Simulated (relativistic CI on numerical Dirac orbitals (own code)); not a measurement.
Slater and spin-orbit integrals, Es8+

Method of calculation: Dirac-Coulomb-Breit CI, KLI orbitals optimised for each configuration, model QED (radiative potential, 1s self-energy scaled to tabulated hydrogen-like ionisation energies), unscaled Slater integrals (own radial code, finite nucleus).

Slater integrals F^k, G^k are unscaled and averaged over j, outside the closed core [Xe] 4f14 5d10 6p6; ζ comes from projecting the Hamiltonian with its Breit term on Σ l·s of the shell.

- 5f5.6s2: F^2(5f,5f) = 107310, F^4(5f,5f) = 71448, F^6(5f,5f) = 52994, ζ(5f) = 5161.8 cm⁻¹; <r>(5f) = 0.9468, <r^2>(5f) = 1.038 (bohr units).
- 5f4.6s2.6d: F^2(5f,5f) = 109170, F^4(5f,5f) = 72823, F^6(5f,5f) = 54074, ζ(5f) = 5383.7, F^2(5f,6d) = 50726, F^4(5f,6d) = 27663, G^1(5f,6d) = 20269, G^3(5f,6d) = 18338, G^5(5f,6d) = 14895, ζ(6d) = 7630 cm⁻¹; <r>(5f) = 0.932, <r^2>(5f) = 1.004, <r>(6d) = 1.693, <r^2>(6d) = 3.191 (bohr units).
- 5f7: F^2(5f,5f) = 105590, F^4(5f,5f) = 70187, F^6(5f,5f) = 52008, ζ(5f) = 4967.2 cm⁻¹; <r>(5f) = 0.9609, <r^2>(5f) = 1.072 (bohr units).

Averages of the first 8 configurations, taken without configuration mixing, which lowers the lowest level and can move excited configurations by several eV; other configurations of the list can lie among them:

| Configuration | Parity | States | Average energy above the lowest level (eV) |
| --- | --- | --- | --- |
| 5f5.6s2 | odd | 2002 | 10.4 |
| 5f4.6s2.6d | even | 10010 | 47.5 |
| 5f7 | odd | 3432 | 116.1 |
| 5f4.6s2.7s | even | 2002 | 60.8 |
| 5f4.6s2.7p | odd | 6006 | 74.6 |
| 5f3.6s2.7s2 | odd | 364 | 118.4 |
| 5f4.6s2.8s | even | 2002 | 94.6 |
| 5f5.7s2 | odd | 2002 | 218.0 |

The calculation behind this needed 2.3 s (wall time) on one thread (processor not recorded).
